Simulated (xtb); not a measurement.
Intended: C3H7O (SMILES C[CH]OC), doublet, geometry from GFN2-xTB, atoms displaced at random by about 0.06 Å a coordinate, GFN2-xTB (xtb).

The xtb input:
```
$ xtb mol.xyz --gfn 2 --chrg 0 --uhf 1 --hess --json

# file mol.xyz
11

O      0.03333561    -0.63386467     0.14191579
C     -0.15961577     0.58719845    -0.16780980
C      1.30315845    -1.20268061     0.03235303
C     -1.41354523     1.22851974    -0.03133909
H      0.78487889     1.16916465    -0.61295694
H      1.31268874    -2.25034464     0.16919199
H      1.62330398    -0.93686495    -0.97475331
H      2.04420126    -0.68149522     0.77759452
H     -1.93316348     1.09893240    -1.07209963
H     -2.01576897     0.69158977     0.73738231
H     -1.46676141     2.34040149     0.26151867
```

It wrote (shortened):

```
   ID    Z sym.   atoms
    1    8 O      1
    2    6 C      2-4
    3    1 H      5-11

           -------------------------------------------------
          |                Calculation Setup                |
           -------------------------------------------------

           -------------------------------------------------
          |                 G F N 2 - x T B                 |
           -------------------------------------------------

          ...................................................
          :                      SETUP                      :
          :.................................................:
          :  # basis functions                  23          :
          :  # atomic orbitals                  23          :
          :  # shells                           15          :
          :  # electrons                        25          :
          :  max. iterations                   250          :
          :  Hamiltonian                  GFN2-xTB          :
          :  restarted?                      false          :
          :  GBSA solvation                  false          :
          :  PC potential                    false          :
          :  electronic temp.          300.0000000     K    :
          :  accuracy                    1.0000000          :
          :  -> integral cutoff          0.2500000E+02      :
          :  -> integral neglect         0.1000000E-07      :
          :  -> SCF convergence          0.1000000E-05 Eh   :
          :  -> wf. convergence          0.1000000E-03 e    :
          :  Broyden damping             0.4000000          :
          :  net charge                          0          :
          :  unpaired electrons                  1          :
          ...................................................

 iter      E             dE          RMSdq      gap      omega  full diag
   1    -14.0575750 -0.140576E+02  0.379E+00    6.95       0.0  T
   2    -14.0862628 -0.286878E-01  0.209E+00    6.92       1.0  T
   3    -14.0868584 -0.595590E-03  0.926E-01    6.96       1.0  T
   4    -14.0869705 -0.112053E-03  0.128E-01    6.94       1.0  T
   5    -14.0869786 -0.816736E-05  0.571E-02    6.94       1.0  T
   6    -14.0869794 -0.797487E-06  0.785E-03    6.94       3.8  T
   7    -14.0869796 -0.136277E-06  0.235E-03    6.95      12.8  T
   8    -14.0869796 -0.253609E-08  0.475E-04    6.95      63.4  T
   9    -14.0869796 -0.434946E-09  0.222E-04    6.95     135.9  T

[...]
         :: total energy             -13.939793707248 Eh    ::
[...]
       1    251.30    -0.51326 ( 99.84%)    -0.57801 (  0.16%)    -0.51336
   ------------------------------------------------------------------------

   temp. (K)  partition function   enthalpy   heat capacity  entropy
                                   cal/mol     cal/K/mol   cal/K/mol   J/K/mol
 298.15  VIB   2.15                  913.826      8.046      4.591
         ROT  0.345E+05              888.752      2.981     23.744
         INT  0.743E+05             1802.578     11.027     28.335
         TR   0.439E+27             1481.254      4.968     38.132
         TOT                        3283.8322    15.9951    66.4673   278.0991

       T/K    H(0)-H(T)+PV         H(T)/Eh          T*S/Eh         G(T)/Eh
   ------------------------------------------------------------------------
    298.15    0.523312E-02    0.921802E-01    0.315808E-01    0.605994E-01
   ------------------------------------------------------------------------

         :::::::::::::::::::::::::::::::::::::::::::::::::::::
         ::                  THERMODYNAMIC                  ::
         :::::::::::::::::::::::::::::::::::::::::::::::::::::
         :: total free energy         -13.879194292123 Eh   ::
         ::.................................................::
         :: total energy              -13.939793707324 Eh   ::
         :: zero point energy           0.086947048043 Eh   ::
         :: G(RRHO) w/o ZPVE           -0.026347632843 Eh   ::
         :: G(RRHO) contrib.            0.060599415201 Eh   ::
         :::::::::::::::::::::::::::::::::::::::::::::::::::::
imag cut-off (cm-1) :    5.00
 found            2  significant imaginary frequencies
 writing imag mode distorted coords to xtbhess.xyz
 for further optimization.

           -------------------------------------------------
          | TOTAL ENERGY              -13.939793707324 Eh   |
          | TOTAL ENTHALPY            -13.847613539602 Eh   |
          | TOTAL FREE ENERGY         -13.879194292123 Eh   |
          | GRADIENT NORM               0.204527767182 Eh/α |
          | HOMO-LUMO GAP               6.945719158658 eV   |
           -------------------------------------------------
########################################################################
[WARNING] Runtime exception occurred
-1- hessian_numhess: Hessian on incompletely optimized geometry!
########################################################################

normal termination of xtb
```

Task: Diagnose this run.

Result: --hess was run on a geometry that wasn't optimised. The run ends without an error, but with the wrong result: -13.93979 Eh against -13.97163 Eh for the correct input (19.97 kcal/mol). Signs: gap 6.95 eV in place of 8.69 eV; gradient norm 0.205 Eh/bohr in place of 0.001 Eh/bohr. Mend: use --ohess.
```diff
-$ xtb mol.xyz --gfn 2 --chrg 0 --uhf 1 --hess --json
+$ xtb mol.xyz --gfn 2 --chrg 0 --uhf 1 --ohess --json
```
